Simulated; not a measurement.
All-electron atom: Be I in [He] 2s1.5 3s0.5 (fractional occupations, a model configuration). All-electron calculation, non-relativistic Kohn-Sham, OLYP, spin-polarised, spherical densities, point nucleus; open shells are filled with parallel spins first. Program: a radial shooting solver on a logarithmic mesh with Libxc functionals.

Local quantities along the radius. ELF = 1/(1 + alpha^2) is the electron localisation function; alpha = (tau - tau_W)/tau_unif compares the Pauli kinetic energy density with that of the uniform gas (summed over spins); r v_xc is r times the local exchange-correlation potential of spin up (hartree bohr); -r V(r) is the screened charge that the Kohn-Sham potential of spin up presents (atomic units).

| r (bohr) | ELF | alpha | r v_xc | -r V(r) |
|---|---|---|---|---|
| 0.02978 | 1.000 | 3.856e-06 | -0.1069 | 3.862 |
| 0.03816 | 1.000 | 6.848e-06 | -0.1318 | 3.819 |
| 0.04851 | 1.000 | 0.00001219 | -0.1611 | 3.766 |
| 0.06216 | 1.000 | 0.00002275 | -0.1973 | 3.696 |
| 0.07966 | 1.000 | 0.00004400 | -0.2399 | 3.608 |
| 0.1021 | 1.000 | 0.00008907 | -0.2888 | 3.497 |
| 0.1308 | 1.000 | 0.0001911 | -0.3431 | 3.361 |
| 0.1663 | 1.000 | 0.0004293 | -0.3985 | 3.206 |
| 0.2131 | 1.000 | 0.001086 | -0.4549 | 3.022 |
| 0.2731 | 1.000 | 0.003099 | -0.5034 | 2.820 |
| 0.3499 | 1.000 | 0.01031 | -0.5318 | 2.600 |
| 0.4484 | 0.998 | 0.04175 | -0.5171 | 2.357 |
| 0.57 | 0.961 | 0.2025 | -0.4452 | 2.087 |
| 0.7305 | 0.392 | 1.246 | -0.3930 | 1.849 |
| 0.9361 | 0.032 | 5.496 | -0.3758 | 1.647 |
| 1.2 | 0.049 | 4.386 | -0.3725 | 1.446 |
| 1.525 | 0.667 | 0.7069 | -0.5291 | 1.398 |
| 1.954 | 0.994 | 0.07506 | -0.6571 | 1.317 |
| 2.504 | 0.998 | 0.04450 | -0.6419 | 1.127 |
| 3.209 | 0.915 | 0.3046 | -0.4581 | 0.8142 |
| 4.112 | 0.113 | 2.807 | -0.4492 | 0.7135 |
| 5.228 | 0.013 | 8.777 | -0.2098 | 0.4002 |
| 6.699 | 0.392 | 1.247 | -0.4323 | 0.5502 |
| 8.585 | 0.995 | 0.06912 | -0.7360 | 0.7924 |
| 11 | 1.000 | 0.007358 | -0.3338 | 0.3538 |
| 14.1 | 1.000 | 0.0005925 | -0.3594 | 0.3643 |
| 17.92 | 1.000 | 0.00002932 | -0.4136 | 0.4143 |
| 22.96 | 1.000 | 8.755e-07 | -0.2664 | 0.2664 |

On this mesh the ELF has minima near r = 1.1, 5.2 bohr, which separate the shells, and maxima near 2.2 (1.00).

The run behind this took 0.16 s (wall time) on one thread (processor not recorded).
